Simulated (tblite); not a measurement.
Task: Write Cartesian coordinates for `C[C@]1([SiH2][SiH2]F)CCN1` as optimised with GFN2-xTB.

Result: 
```xyz
20
C4H12FNSi2 angstrom
C     -0.4122    1.8194   -0.3584
C     -0.5144    0.3026   -0.2978
Si     1.0736   -0.5776   -0.9091
Si     2.8118   -0.1350    0.5367
F      4.1584   -0.5357   -0.2596
C     -1.8040   -0.2873   -0.9007
C     -1.9813   -1.0249    0.4274
N     -0.9698   -0.1622    1.0296
H     -1.3089    2.2717    0.0608
H      0.4434    2.1727    0.2139
H     -0.3031    2.1449   -1.3907
H      0.7634   -2.0205   -0.9537
H      1.2841   -0.1759   -2.3093
H      2.9055   -0.9598    1.7412
H      3.0609    1.2549    0.9090
H     -2.5716    0.4626   -1.0782
H     -1.6930   -0.9086   -1.7860
H     -2.9555   -0.9366    0.9148
H     -1.7076   -2.0848    0.3675
H     -0.2848   -0.6093    1.6299
```

Any rigid rotation of these coordinates is as good. Atoms count from 1 in this order. Si3 (SiH2 silicon) is distorted tetrahedral (angles from 105.5° to 115.9°). Si4 (fluorine-bound silicon) is distorted tetrahedral (angles from 102.3° to 118.1°). N8 (secondary amine nitrogen) is pyramidal (angles 117.5°, 116.8° and 91.7°, sum 326.0°, 0.42 Å off the plane of its three neighbours). Of the pairs four or more bonds apart, Si4···H20 is among the closest relative to their van der Waals radii: 3.32 Å, 101 % of the sum of Bondi's values.

Bonds between heavy atoms (Å): C1–C2 1.521, C2–Si3 1.916, Si3–Si4 2.304, Si4–F5 1.615, C2–C6 1.541, C6–C7 1.530, C7–N8 1.459, C2–N8 1.478.

Structure optimised with GFN2-xTB, isolated species.

Point group: C1 (no symmetry element, even within 0.4 Å). Its lowest GFN2-xTB frequency is 4 cm⁻¹, too small to tell a flat minimum from a shallow saddle. The numbers are those of one conformer (C1–C2–Si3–Si4 66°, C2–Si3–Si4–F5 -164°, C1–C2–C6–C7 -127°, C2–C6–C7–N8 14°, C6–C7–N8–C2 -15°, C1–C2–N8–C7 131°). 3 starts were optimised and ended at 0.00, 0.78 and 0.78 kcal/mol (GFN2-xTB); the lowest of these is shown.

All values are computed, not measured.

Wall times with 20 atoms in the input: GFN2-xTB harmonic vibrations run, 0.88 s; GFN2-xTB geometry optimisation, 1.3 s. They ran on one thread of Arm Neoverse V1. Each time covers all that its run computed. The hosts were shared with other jobs.
